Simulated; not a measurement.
Reactions of GeH5Sb, SMILES `[GeH3][SbH2]`.

Computed with an electronic-structure code on PBE0-D4/def2-TZVP structures; ΔE is electronic, products minus reactants. CCSD(T)/CBS is the MP2 limit (def2-TZVPP, def2-QZVPP) plus CCSD(T) − MP2 in def2-TZVPP, frozen cores. This one scheme is used for every species. Functionals use def2-TZVPP. def2 core potentials past Kr. For Ge, Sb outer-core shells are correlated without core-valence functions, which leaves a few kJ/mol of doubt a bond. Scalar relativity is left out up to krypton. One conformer a species, not always the lowest.

```csv
reaction,ωB97X-V (kJ/mol),r2SCAN-D4 (kJ/mol),HF/CBS(def2) (kJ/mol),ωB97M-V (kJ/mol),CCSD(T)/CBS(def2) (kJ/mol)
`[GeH3][SbH2]` + `[SiH3][O][GeH3]` → `[GeH3][GeH3]` + `[SiH3][O][SbH2]`,46,46,57,47,46
`[GeH3][SbH2]` + `C=NCO` → `C=NC[O][SbH2]` + GeH₄,44,47,50,48,47
`[GeH3][SbH2]` + `C=N` → `C=[N][GeH3]` + `[SbH3]`,48,53,44,52,55
`[GeH3][SbH2]` + `C=[N][GeH3]` → `C=[N][SbH2]` + `[GeH3][GeH3]`,35,34,46,36,35
`[GeH3][SbH2]` + `N[SiH](O)O` → `O[SiH](O)[NH][GeH3]` + `[SbH3]`,35,43,30,39,42
`[GeH3][SbH2]` + `O[SiH2]OP` → `P[O][SbH2]` + `O[SiH2][GeH3]`,151,155,170,159,155
```

Largest T1 diagnostic: 0.015, for `C=[N][SbH2]`.

Wall-clock times of runs on species here: PBE0-D4/def2-TZVP vibrational analysis (14 runs), 3.5 s to 3.3 min each. They ran on 2 threads of various AMD EPYC, Arm Neoverse and Intel Xeon processors (where recorded). Some shared hosts; development build.
